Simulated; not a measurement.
Geometry optimisation, RKS PBE0-D4/def2-SVP.

Input file:

```yaml
crystal:
  periodic: [false, false, false]
  atoms:
    - { symbol: B, position_ang: [0.0, 0.0, 0.0] }
    - { symbol: H, position_ang: [0.0, 0.0, 1.54] }
    - { symbol: Cl, position_ang: [1.6108, 0.0, -0.93] }
    - { symbol: O, position_ang: [-1.2211, 0.0, -0.705] }
    - { symbol: H, position_ang: [-1.7308, -0.8467, -0.4965] }
    - { symbol: O, position_ang: [0.3647, 1.5813, 0.5392] }
    - { symbol: H, position_ang: [1.1213, 1.5436, 1.2072] }
    - { symbol: H, position_ang: [0.1936, 0.8393, 1.537] }
basis:
  gaussian: { orbitals: def2-SVP }
hamiltonian:
  xc: pbe0
  dispersion: d4
relax:
  f_tol: 0.15
  max_steps: 25
  restrain:
    - { distance: [0, 5], at: 1.41, k: 30.0 }
    - { distance: [7, 1], at: 0.66, k: 30.0 }
    - { distance: [0, 1], at: 2.39, k: 30.0 }
    - { distance: [7, 5], at: 2.21, k: 30.0 }
```

Command:

```bash
$ dft run input.yaml --threads 1 --pin off --max-ram 2048MiB --backend cpu --events-out ev --progress --plain --runs-dir out
```

Where does it end, and by what steps?

The run converged. The restraints hold the end off the free minimum. After 10 steps the energy has fallen by 4.820 eV (the restraints' own energy left out); H7 moved furthest, 0.86 Å.

| step | energy less start (eV) | largest force component (eV/Å) | accepted |
| --- | --- | --- | --- |
| 0 | 0.0000 | 4.402 | yes |
| 1 | -0.8816 | 5.798 | yes |
| 2 | -2.1574 | 4.828 | yes |
| 3 | -3.5626 | 3.017 | yes |
| 4 | -4.1119 | 2.633 | yes |
| 5 | -4.3625 | 3.098 | yes |
| 6 | -4.6787 | 1.158 | yes |
| 7 | -4.7776 | 1.582 | yes |
| 8 | -4.7997 | 1.734 | yes |
| 9 | -4.8227 | 1.235 | no |
| 10 | -4.8203 | 1.750 | yes |

```xyz
8
Properties=species:S:1:pos:R:3
B 0.035 0.527 -0.210
H -0.003 -0.369 2.015
Cl 1.416 -0.492 -0.729
O -1.232 0.128 -0.413
H -1.302 -0.732 -0.835
O 0.260 1.758 0.361
H 1.198 1.949 0.453
H -0.035 0.348 2.049
```

The run took 29 s on 1 thread of Arm Neoverse V2, on a shared host, peak memory 0.15 GiB.
